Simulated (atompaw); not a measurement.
# How hard is this cerium PAW (atompaw) potential?

atompaw 4.2.0.5 input, output lines left out:

```
Ce 58
GGA-PBE scalarrelativistic loggrid 2001 logderivrange -5 5 251
6 6 5 4 0 0
6 1 0
5 2 1
4 3 1
0 0 0
c
c
c
c
v
v
c
c
c
v
v
c
c
v
v
3
3.00 2.06 2.70 2.55
n
n
y
0.6
n
y
-0.05
n
bloechl sinc
4 1 vpsmatchnc
```

The pseudo-atom Hamiltonian at the reference potential is diagonalised in spherical Bessel functions j_l(qr) that vanish at 20 bohr, with q² up to the cutoff. All-electron valence levels (Ry): 5s -2.9833, 6s -0.2752, 5p -1.7070, 6p -0.0991, 5d -0.2248, 4f -0.3955.

Task: How do the lowest levels (Ry) of each channel move with the cutoff, and are there ghosts?

Result:

```tsv
cutoff (Ry)	s #1	s #2	p #1	p #2	d #1	d #2	f #1	f #2	Σ f·Δε (mRy)
8	-2.1725	-0.2699	-1.0102	-0.0689	-0.1169	0.0497	0.0617	0.0977	6378.1
12	-2.6716	-0.2726	-1.4119	-0.0884	-0.1684	0.0444	-0.1819	0.0911	2669.7
18	-2.9026	-0.2745	-1.6288	-0.0961	-0.2085	0.0414	-0.3187	0.0907	725.3
25	-2.9614	-0.2751	-1.6913	-0.0985	-0.2203	0.0406	-0.3734	0.0906	164.8
30	-2.9761	-0.2752	-1.7017	-0.0989	-0.2233	0.0405	-0.3867	0.0905	57.0
40	-2.9827	-0.2752	-1.7063	-0.0990	-0.2247	0.0404	-0.3940	0.0905	7.2
50	-2.9832	-0.2752	-1.7069	-0.0990	-0.2248	0.0404	-0.3953	0.0905	0.8
60	-2.9833	-0.2752	-1.7070	-0.0990	-0.2248	0.0404	-0.3955	0.0905	0.1
400	-2.9833	-0.2752	-1.7070	-0.0990	-0.2248	0.0404	-0.3955	0.0905	0.0
```

Result: no extra level below or beside the all-electron valence levels (s, p, d, f tested); 10 mRy is reached at 40 Ry and 1 mRy at 50 Ry.

Timing: the atompaw run behind this took 8.6 s on one thread (processor not recorded).
